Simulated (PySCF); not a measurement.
Stationary points of ClThN

These are results of PySCF, PBE0, basis Th Stuttgart RSC 1997 with ECP60, N def2-SVP, Cl def2-SVP (scalar-relativistic core potentials, no spin–orbit coupling, density fitting), not measurements.

Relaxations began from a few typed shapes. The search is not exhaustive: other isomers or separated fragments can lie lower, and high-lying points may rest on an excited occupation.

Task: Order these stationary points by electronic energy, lowest first, in kJ/mol from the lowest minimum.
A. singlet Cs: Th–Cl 2.657 Å, Th–N 1.801 Å; Cl–Th–N 118.0°
B. singlet C∞v: Th–Cl 2.733 Å, Th–N 1.793 Å; Cl–Th–N 180.0°

Result: A (0.0), B (27.7).

Task: Which of them are minima?

Result: By energy in kJ/mol, 0.0: minimum; 27.7: saddle point, 2 imaginary modes.

Formally Th is in oxidation state +4, with 0 electrons left for the f, d and s shells; the Mulliken f population is 0.89.

For the lowest minimum: with an element this heavy the missing spin–orbit coupling can shift these numbers.

Run times: of two timed runs behind this (inputs of 3 atoms), the shorter took 24 s of wall time and the longer 42 s, on 4 threads (processor not recorded).
